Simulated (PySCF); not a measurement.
Species: C6H5Cl3Si.
Geometry (PBE0-D3(BJ)/def2-SVP, Å), atoms numbered from 1 in this order:
```
atom  x, y, z in Å
Cl1    2.823   -2.317    0.510
Si2    2.375   -0.398   -0.066
Cl3    3.100   -0.145   -1.970
Cl4    3.366    0.875    1.203
C5     0.552   -0.079   -0.024
C6    -0.054    0.467    1.117
C7    -1.432    0.667    1.154
C8    -2.216    0.329    0.052
C9    -1.622   -0.208   -1.090
C10   -0.245   -0.410   -1.130
H11    0.557    0.745    1.980
H12   -1.895    1.094    2.047
H13   -3.296    0.490    0.081
H14   -2.234   -0.466   -1.957
H15    0.215   -0.818   -2.034
```

Method: PySCF 2.14.0, density-fitted response routines, TDDFT CAM-B3LYP/def2-SVPD, vertical, gas phase, core orbitals frozen in the response.

Frontier orbitals with the atoms that hold most of them (Löwdin shares over 4%, at most four atoms; ? is withheld):

```csv
orbital,ε (eV),atoms
LUMO+2,0.56,"Si2 23%, Cl4 21%, Cl3 20%, Cl1 18%"
LUMO+1,0.25,"C9 18%, C6 18%, C7 18%, C10 17%"
LUMO,-0.33,"C5 19%, C8 18%, C10 12%, C6 11%"
HOMO,-9.08,?
HOMO-1,-9.13,?
HOMO-2,-10.55,"Cl1 39%, Cl3 31%, Cl4 29%"
HOMO-3,-10.66,"Cl1 23%, C5 19%, Si2 12%, Cl3 11%"
```

Task: Which atoms hold the HOMO, and with what shares?

Result: C10 (bonded to 2 C and H) 21%; C7 (bonded to 2 C and H) 21%; C6 (bonded to 2 C and H) 19%; C9 (bonded to 2 C and H) 19%.

Task: Which atoms hold the HOMO-1, and with what shares?

Result: C5 (bonded to 2 C and Si) 25%; C8 (bonded to 2 C and H) 23%; C9 (bonded to 2 C and H) 12%; C6 (bonded to 2 C and H) 11%.

Task: The HOMO–LUMO gap is 8.75 eV. Where does the response calculation put the lowest singlet, and from which orbitals?

Result: S1 is at 5.30 eV (f = 0.0083), 3.45 eV below the gap, made of HOMO→LUMO (64%), HOMO-1→LUMO+1 (33%). Without the coupling terms of the response equations the lowest excitation would equal the gap.

Task: Give energy, strength and leading configuration of S2 and S4, and follow the Löwdin shares of the leading atoms from the occupied to the empty orbital.

Result: 
- S2 (5.92 eV, f 0.111), HOMO-1→LUMO (74%): C5 25% → 19%, C8 23% → 18%
- S4 (6.86 eV, f 0.841), HOMO→LUMO+1 (71%): C10 21% → 17%, C7 21% → 18%, C9 19% → 18%, C6 19% → 18%

Löwdin shares depend on the basis, the more so with diffuse functions.

The TDDFT CAM-B3LYP/def2-SVPD run behind this (15 atoms in its input) took 97 s on one thread of AMD EPYC 7R43, with a peak memory of 1.3 GiB. The host was shared with other jobs, which can slow a run.
